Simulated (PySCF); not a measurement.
**Two-component Hartree-Fock for Es⁶⁴⁺ (einsteinium, charge +64)**

Start: [Ar] 3d10 4s2 4p5; 4p1/2 filled at m_j = -1/2, +1/2; 4p3/2 filled at m_j = -1/2, +1/2, +3/2. Calculated with PySCF 2.14 in an even-tempered Gaussian basis (15 s from 12 bohr⁻², ratio 2.8; 14 p from 16 bohr⁻², ratio 2.8; 8 d from 28 bohr⁻², ratio 2.8; 4 f from 67 bohr⁻², ratio 3): generalised Hartree-Fock with the X2C-1e Hamiltonian and a Gaussian nucleus; one run each with spin-orbit coupling (SO) switched off, then screened by Boettger's factors.

```
spinor shell  electrons  ε, spin-free (eV)  ε, screened SO (eV)  weight of nominal j (screened SO)  rms radius, screened SO (bohr)
       1s1/2          2          -143340.5            -143207.1                              1.000                          0.0136
       2s1/2          2           -30970.1             -30925.0                              1.000                          0.0551
       2p1/2          2           -25859.2             -30021.1                              1.000                          0.0458
       2p3/2          4           -25859.2             -24462.6                              1.000                          0.0563
       3s1/2          2           -10850.5             -10833.6                              1.000                           0.140
       3p1/2          2            -9421.4             -10436.6                              1.000                           0.132
       3p3/2          4            -9421.4              -9064.5                              1.000                           0.151
       3d3/2          4            -8322.3              -8475.9                              1.000                           0.130
       4s1/2          2            -5158.4              -5152.8                              1.000                           0.292
       4p1/2          2            -4651.9              -4987.1                              1.000                           0.282
       4p3/2          3            -4651.9              -4531.6                              1.000                           0.304
```

Task: Where does 3d5/2 lie, and what is the 3d spin-orbit splitting (screened SO)?

Result: At -8206.9 eV, 268.94 eV above 3d3/2.

| quantity | spin-free | screened SO |
| --- | --- | --- |
| E (hartree) | -30260.95593 | -30408.75229 |
| M_J | 3/2 | 3/2 |
| ⟨J²⟩ | 3.750 | 3.750 |
| ⟨L²⟩ | 2.000 | 2.258 |
| ⟨S²⟩ | 0.750 | 1.008 |

Each row is a mean over spinors that exchange with the open shell spreads, by up to 18.598 eV (4s1/2).

Breit and QED terms are absent; they matter most for the inner s and p1/2 levels.

Densities and radii are taken from the X2C orbitals without a picture-change correction, which distorts them close to the nucleus.

Without spin-orbit coupling the j labels of p, d and f shells carry no meaning; the spin-free column gives the mean over the occupied spinors of each nl shell.
